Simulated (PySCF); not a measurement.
## From computed data to an observable: oscillator strength and radiative lifetime

In(H)2(F)(NH3) (FH5InN), SMILES N.[F][InH2] (of its parts, which are bonded in the computed structure), neutral, multiplicity 1.

Coordinates come from a B3LYP-D3(BJ)/def2-SVP optimisation. The def2 effective core potentials stand for the cores of In; spin–orbit coupling is left out.

TDA-CAM-B3LYP/def2-SVPD (PySCF 2.14.0) puts the first singlet state with f over 0.02 at 7.64 eV (vertical), with the transition dipole (0.000, 0.000, 1.055) in atomic units.

### Question
Find the oscillator strength, the wavelength and the radiative lifetime that this transition would have in vacuum if emission retraced absorption.

### Answer

|μ|² = 1.1130 au, so |μ| = 2.68 D. ΔE = 7.64/27.211 = 0.2808 hartree. f = (2/3) ΔE |μ|² = 0.208 (the program prints 0.208).
λ = 1239.84/7.64 = 162 nm; ν = 61621 cm⁻¹.
Einstein's coefficient A = 0.6670 ν² f s⁻¹ (ν in cm⁻¹) = 5.3e8 s⁻¹, so τ = 1/A = 1.9 ns. This state is S3; the lower singlets have f = 0.008, 0.011. The figure is the radiative limit of this one transition; relaxation, internal conversion, crossing to triplets and a medium change what is measured.
